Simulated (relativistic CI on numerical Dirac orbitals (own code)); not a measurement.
# Ra XXVIII: computed level list

Method of calculation: Dirac-Coulomb-Breit CI, KLI orbitals optimised for each configuration, model QED (radiative potential, 1s self-energy scaled to tabulated hydrogen-like ionisation energies), unscaled Slater integrals (own radial code, finite nucleus).

Configuration list (outside the closed core [Kr] 4d10): 4f14 5s, 4f14 5p, 4f13 5s2, 4f14 5d, 4f12 5s 5p2, 4f13 5s 5p, 4f14 5f, 4f12 5s2 5p, 4f13 5p2, 4f14 5g, 4f12 5s 5d2, 4f12 5s2 5d, 4f13 5p 5d, 4f13 5s 5d, 4f14 6s, 4f12 5s 5p 5d. Levels of other configurations are missing.

The lowest level is 4f14 5s 2S_1/2, with 100 % of that term; Hund's rules for 4f14 5s give 2S with J = 1/2, in agreement.

| No. | Configuration | Term | J | E (cm⁻¹) | % | Next component (%) | Landé g |
| --- | --- | --- | --- | --- | --- | --- | --- |
| 1 | 4f14 5s | 2S | 1/2 | 0 | 100 |  | 1.999 |
| 2 | 4f14 5p | 2P° | 1/2 | 485398 | 100 |  | 0.663 |
| 3 | 4f13 5s2 | 2F° | 7/2 | 824293 | 99 | 1 4f13 5p2 2F° | 1.139 |
| 4 | 4f13 5s2 | 2F° | 5/2 | 891903 | 99 | 1 4f13 5p2 2F° | 0.852 |
| 5 | 4f14 5p | 2P° | 3/2 | 916199 | 100 |  | 1.332 |
| 6 | 4f13 5s 5p | 4D | 7/2 | 1248757 | 35 | 26 4F | 1.199 |
| 7 | 4f13 5s 5p | 2G | 7/2 | 1282637 | 34 | 28 4D | 1.108 |
| 8 | 4f13 5s 5p | 4G | 9/2 | 1285232 | 37 | 36 2G | 1.189 |
| 9 | 4f13 5s 5p | 2D | 5/2 | 1289262 | 31 | 24 4F | 1.085 |
| 10 | 4f13 5s 5p | 4G | 5/2 | 1318596 | 57 | 19 2F | 0.758 |
| 11 | 4f13 5s 5p | 2D | 5/2 | 1354392 | 33 | 21 2F | 1.012 |
| 12 | 4f13 5s 5p | 2G | 7/2 | 1354968 | 42 | 31 4G | 0.990 |
| 13 | 4f13 5s 5p | 4F | 3/2 | 1360390 | 49 | 36 2D | 0.660 |
| 14 | 4f14 5d | 2D | 3/2 | 1674991 | 99 |  | 0.798 |
| 15 | 4f13 5s 5p | 4G | 11/2 | 1679823 | 100 |  | 1.270 |
| 16 | 4f13 5s 5p | 2D | 3/2 | 1690537 | 67 | 31 4D | 0.914 |
| 17 | 4f13 5s 5p | 4D | 5/2 | 1694525 | 41 | 29 2F | 1.154 |
| 18 | 4f13 5s 5p | 2F | 7/2 | 1700933 | 33 | 32 4F | 1.223 |
| 19 | 4f13 5s 5p | 4F | 9/2 | 1701765 | 58 | 24 2G | 1.248 |
| 20 | 4f13 5s 5p | 4D | 1/2 | 1737684 | 100 |  | -0.009 |
| 21 | 4f14 5d | 2D | 5/2 | 1751465 | 82 | 12 4f13 5s 5p 2D | 1.183 |
| 22 | 4f13 5s 5p | 4D | 3/2 | 1752397 | 52 | 29 4F | 0.887 |
| 23 | 4f13 5s 5p | 2G | 9/2 | 1756467 | 55 | 44 4G | 1.135 |
| 24 | 4f13 5s 5p | 4F | 5/2 | 1765684 | 32 | 24 2F | 1.043 |
| 25 | 4f13 5s 5p | 4F | 7/2 | 1769856 | 32 | 29 2F | 1.103 |
| 26 | 4f13 5s 5p | 2G | 9/2 | 1773625 | 84 | 15 4F | 1.141 |
| 27 | 4f13 5s 5p | 2D | 5/2 | 1777073 | 61 | 21 4F | 1.144 |
| 28 | 4f13 5s 5p | 2F | 7/2 | 1787683 | 72 | 17 2G | 1.115 |
| 29 | 4f13 5p2 | 2F° | 7/2 | 1806084 | 35 | 20 4F° | 1.141 |
| 30 | 4f13 5s 5p | 2D | 3/2 | 1836318 | 77 | 21 4F | 0.716 |
| 31 | 4f13 5s 5p | 2G | 7/2 | 1841501 | 71 | 17 2F | 0.949 |
| 32 | 4f13 5s 5p | 2F | 5/2 | 1855036 | 76 | 10 4G | 0.874 |
| 33 | 4f13 5p2 | 2F° | 5/2 | 1877735 | 39 | 30 4G° | 0.851 |
| 34 | 4f12 5s2 5p | 4G° | 11/2 | 2138452 | 60 | 20 2H° | 1.200 |
| 35 | 4f12 5s2 5p | 2I° | 13/2 | 2144882 | 44 | 28 4I° | 1.117 |
| 36 | 4f12 5s2 5p | 2F° | 7/2 | 2152483 | 32 | 32 4D° | 1.192 |
| 37 | 4f12 5s2 5p | 2G° | 9/2 | 2156806 | 35 | 27 2H° | 1.087 |
| 38 | 4f12 5s2 5p | 2D° | 3/2 | 2192111 | 41 | 27 2P° | 1.027 |
| 39 | 4f12 5s2 5p | 2F° | 5/2 | 2194204 | 45 | 24 4G° | 0.915 |
| 40 | 4f13 5p2 | 4F° | 9/2 | 2202379 | 57 | 28 4G° | 1.250 |
| 41 | 4f12 5s2 5p | 4I° | 11/2 | 2205949 | 53 | 20 2I° | 0.993 |
| 42 | 4f12 5s2 5p | 4G° | 9/2 | 2207555 | 33 | 30 4H° | 1.046 |
| 43 | 4f13 5p2 | 2F° | 5/2 | 2210523 | 48 | 31 4F° | 0.988 |
| 44 | 4f13 5p2 | 2P° | 3/2 | 2211766 | 61 | 22 2D° | 1.166 |
| 45 | 4f13 5p2 | 2H° | 11/2 | 2212197 | 64 | 31 4G° | 1.143 |
| 46 | 4f12 5s2 5p | 4G° | 7/2 | 2217832 | 31 | 25 2G° | 1.026 |
| 47 | 4f13 5p2 | 2D° | 5/2 | 2219392 | 64 | 19 4D° | 1.202 |
| 48 | 4f13 5p2 | 2G° | 7/2 | 2220899 | 41 | 17 2F° | 1.074 |
| 49 | 4f12 5s2 5p | 2H° | 9/2 | 2222648 | 32 | 25 2G° | 0.998 |
| 50 | 4f12 5s2 5p | 4F° | 5/2 | 2224387 | 38 | 27 4D° | 1.133 |
| 51 | 4f13 5p2 | 2F° | 7/2 | 2227704 | 35 | 31 4D° | 1.190 |
| 52 | 4f12 5s2 5p | 2F° | 7/2 | 2231089 | 22 | 21 4G° | 1.098 |
| 53 | 4f13 5p2 | 2G° | 9/2 | 2233682 | 66 | 21 4G° | 1.118 |
| 54 | 4f12 5s2 5p | 2P° | 1/2 | 2256146 | 42 | 41 4D° | 0.675 |
| 55 | 4f12 5s2 5p | 4P° | 3/2 | 2258670 | 28 | 21 4D° | 1.212 |
| 56 | 4f13 5p2 | 4F° | 3/2 | 2262378 | 75 | 19 2D° | 0.519 |
| 57 | 4f12 5s2 5p | 4G° | 5/2 | 2263101 | 29 | 26 2D° | 1.046 |
| 58 | 4f12 5s2 5p | 2K° | 13/2 | 2271487 | 73 | 25 2I° | 0.970 |
| 59 | 4f12 5s2 5p | 2H° | 11/2 | 2276083 | 64 | 32 2I° | 1.037 |
| 60 | 4f13 5p2 | 2P° | 1/2 | 2276182 | 66 | 29 4D° | 0.464 |
| 61 | 4f12 5s2 5p | 4I° | 9/2 | 2278183 | 42 | 35 2H° | 0.866 |
| 62 | 4f12 5s2 5p | 4P° | 1/2 | 2280419 | 54 | 28 4D° | 1.803 |
| 63 | 4f13 5p2 | 2H° | 9/2 | 2281442 | 56 | 19 2G° | 0.980 |
| 64 | 4f13 5p2 | 4G° | 7/2 | 2282742 | 42 | 31 2F° | 1.053 |
| 65 | 4f13 5p2 | 4G° | 5/2 | 2285861 | 48 | 20 2F° | 0.803 |
| 66 | 4f12 5s2 5p | 4D° | 3/2 | 2291197 | 48 | 29 2P° | 1.233 |
| 67 | 4f12 5s2 5p | 2G° | 7/2 | 2291996 | 35 | 22 4H° | 0.914 |
| 68 | 4f13 5p2 | 2D° | 3/2 | 2296460 | 61 | 30 4D° | 0.931 |
| 69 | 4f13 5p2 | 2G° | 7/2 | 2299086 | 53 | 11 2F° | 0.965 |
| 70 | 4f13 5p2 | 2F° | 5/2 | 2304012 | 42 | 24 2D° | 1.051 |

Energies count from the lowest computed level; ° marks odd parity.

The mean weight of the leading LS term, summed over parents, in these 70 levels is 55 %, and that of the leading jj configuration (from the same eigenvectors) 95 %, so jj coupling describes them better and the LS labels are nominal.

At this charge energies of transitions that change n are usually good to better than 1 %, and those within a shell (Δn = 0) to a few per cent.

LS names give the leading component of a level, which can be under half, so a name can repeat, a term be missing and a line seem to break the LS rules.

Timing: the calculation behind this took 5.4 s on one thread (processor not recorded).
